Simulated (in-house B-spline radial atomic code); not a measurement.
Radial electron density of At VIII (At7+), [Xe] 4f14 5d10. Method: scalar-relativistic (X2C) LC-wPBE, spin-polarised, spherical fractional occupations, Fermi nucleus of rms radius 5.53912 fm. Calculated with a radial B-spline atomic code at the basis-set limit.

One-electron X2C: radii and densities carry no picture-change correction, so inner-shell <1/r> comes out high (for 1s by about 2 % at Z = 33, 5 % at 54, 10 % at 75, 30 % at 118) and <r> low.

Columns: r (bohr), 4πr²n(r) (electrons per bohr), bar.

```
0.000235    4.027 #
0.000289    5.294 #
0.000355    6.914 ##
0.000437    9.013 ##
0.000537    11.67 ###
0.000659    15.02 ####
 0.00081    19.27 #####
0.000996    24.59 #######
 0.00122    31.02 ########
  0.0015    38.97 ###########
 0.00185     48.6 #############
 0.00227    59.53 ################
 0.00279    71.89 ####################
 0.00343    85.19 #######################
 0.00421    98.47 ###########################
 0.00518    110.8 ##############################
 0.00636    120.3 #################################
 0.00782    125.6 ##################################
 0.00961    125.5 ##################################
  0.0118    120.3 #################################
  0.0145    112.1 ##############################
  0.0178    105.8 #############################
  0.0219    107.1 #############################
  0.0269    119.5 ################################
  0.0331    140.3 ######################################
  0.0407    158.7 ###########################################
    0.05    161.9 ############################################
  0.0614    147.3 ########################################
  0.0755    129.7 ###################################
  0.0927      130 ###################################
   0.114    147.2 ########################################
    0.14    152.1 #########################################
   0.172    125.8 ##################################
   0.211    94.18 ##########################
    0.26    91.77 #########################
   0.319    105.1 #############################
   0.392    95.38 ##########################
   0.482    62.92 #################
   0.593    38.01 ##########
   0.728    30.44 ########
   0.895     26.6 #######
     1.1    18.37 #####
    1.35    9.236 ###
    1.66    3.248 #
    2.04    0.769 
    2.51   0.1109 
    3.08 0.008857 
    3.79 0.0003184
```

On this grid the curve has 4 maxima, near 0.00782, 0.05, 0.14, 0.319 bohr.

The 5d down radial function P(r) = rR(r), positive near the nucleus:

| r (bohr) | P |
| --- | --- |
| 0.00518 | 0.001331 |
| 0.00782 | 0.003846 |
| 0.0118 | 0.01085 |
| 0.0178 | 0.02928 |
| 0.0269 | 0.0738 |
| 0.0407 | 0.1655 |
| 0.0614 | 0.3049 |
| 0.0927 | 0.4043 |
| 0.14 | 0.2437 |
| 0.211 | -0.261 |
| 0.319 | -0.5828 |
| 0.482 | -0.03724 |
| 0.728 | 0.8789 |
| 1.1 | 1.055 |
| 1.66 | 0.5251 |
| 2.51 | 0.1037 |
| 3.79 | 0.005633 |

Time and hardware: the run behind this needed 2.8 s of wall time on one thread (processor not recorded).
